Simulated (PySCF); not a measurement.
# ORD: `F[C@@H]1[C@@H](Br)[C@@H]1C(Cl)Cl`, C₄H₄BrCl₂F

Cartesian coordinates in Å; atom numbers follow the order of the lines, from 1:
```xyz
12

F    -0.169    0.596    1.997
C    -0.885    0.431    0.858
C    -0.845   -0.916    0.216
Br   -2.433   -1.603   -0.597
C    -0.133    0.243   -0.432
C     1.367    0.263   -0.424
Cl    1.949    1.904   -0.792
Cl    1.998   -0.883   -1.640
H    -1.796    1.016    0.887
H    -0.257   -1.696    0.680
H    -0.576    0.669   -1.325
H     1.782   -0.025    0.545
```

Method used: TDDFT CAM-B3LYP/def2-SVPD circular dichroism and optical rotation, one conformer, gas phase (PySCF 2.14.0). Geometry: GFN2-xTB.

The molecule is flexible and this is one conformer; a measurement averages over conformers. The calculation is non-relativistic, which matters for the atoms heavier than Zn.

Stereocentres: C2 S, C3 S, C5 S.

Problem. What is the specific rotation at 633, 589.3, 546, 436, 405, 365, 355 nm?

Solution. [α] in deg dm⁻¹ (g/mL)⁻¹:
| λ (nm) | origin-invariant length gauge | modified velocity gauge | length gauge (centre of mass) | isotropic polarisability (au) |
| --- | --- | --- | --- | --- |
| 633 | -5.0 | -7.6 | -5.2 | 97.8 |
| 589.3 | -5.5 | -8.6 | -5.8 | 98.2 |
| 546 | -6.0 | -9.6 | -6.3 | 98.6 |
| 436 | -6.2 | -12.2 | -6.6 | 100.4 |
| 405 | -5.2 | -12.2 | -5.6 | 101.3 |
| 365 | -1.1 | -10.1 | -1.6 | 102.7 |
| 355 | +0.8 | -8.8 | +0.4 | 103.2 |

Where the gauges differ in sign the basis doesn't settle the rotation.

Problem. And for the mirror image at 589.3 nm?

Solution. +5.5 deg dm⁻¹ (g/mL)⁻¹ (origin-invariant length gauge): the same size and the opposite sign.

Problem. What is the molar rotation [Φ] = [α]·M/100 of the geometry above at 589.3 nm?

Solution. With M = 221.88 g/mol, -12.2 deg cm² dmol⁻¹ (origin-invariant length gauge).

The first excitation lies at 5.83 eV (213 nm) with R = +3.2 × 10⁻⁴⁰ esu² cm² (velocity form).

The PySCF run behind this (12 atoms in its input) took 2.1 min of wall time on one thread of Arm Neoverse V2, with a peak memory of 1.2 GiB. The host was shared, so the time is rough.
